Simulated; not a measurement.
One change: `C#CB(C)CCl` becomes `C#CB(C)C`.

PBE0-D4/def2-TZVP geometries, multiplicity 1. Each molecule was computed in one conformer, which needn't be the lowest.

```tsv
property	`C#CB(C)CCl`
HOMO energy (PBE/def2-TZVPP) / eV	-6.61
size of the dipole moment (B3LYP/def2-TZVPP) / D	1.60
HOMO–LUMO gap (PBE0/def2-TZVPP) / eV	6.13
LUMO energy (PBE/def2-TZVPP) / eV	-2.66
HOMO–LUMO gap (ωB97M-V/def2-TZVPP) / eV	10.39
HOMO energy (B3LYP/def2-TZVPP) / eV	-7.64
```

Task: Give the same properties after the change, and the shifts. (Best estimate.)

Result: The calculation gave: 
```json
{"property": "HOMO energy (PBE/def2-TZVPP) / eV", "`C#CB(C)C`": "-6.54", "shift": "0.07"}
{"property": "size of the dipole moment (B3LYP/def2-TZVPP) / D", "`C#CB(C)C`": "0.02", "shift": "-1.58"}
{"property": "HOMO–LUMO gap (PBE0/def2-TZVPP) / eV", "`C#CB(C)C`": "6.36", "shift": "0.23"}
{"property": "LUMO energy (PBE/def2-TZVPP) / eV", "`C#CB(C)C`": "-2.36", "shift": "0.30"}
{"property": "HOMO–LUMO gap (ωB97M-V/def2-TZVPP) / eV", "`C#CB(C)C`": "10.66", "shift": "0.27"}
{"property": "HOMO energy (B3LYP/def2-TZVPP) / eV", "`C#CB(C)C`": "-7.55", "shift": "0.09"}
```

With PBE0 the HOMO rises by 0.10 eV and the LUMO rises by 0.33 eV, so the gap widens by about 0.23 eV. PBE moves the HOMO by 0.07 eV and ωB97M-V by 0.08 eV.

B3LYP here is the variant with VWN-RPA as its local correlation; programs differ in this.

Positive LUMOs are unbound, so they and the gaps depend on the basis.

Wall-clock times of runs on species here (12 atoms): PBE0-D4/def2-TZVPP single point (2 runs), 3.7 to 4.1 s each; B97M-V/def2-TZVPP single point, 13 s; wB97M-V/def2-TZVPP single point (2 runs), 15 to 16 s each; PBE0-D4/def2-TZVP relaxation (2 runs), 21 to 39 s each; PBE0-D4/def2-TZVP vibrational analysis, 3.7 min. They ran on 4 threads of Arm Neoverse V1 (where recorded). Some hosts were shared with other jobs. The program was a development build.
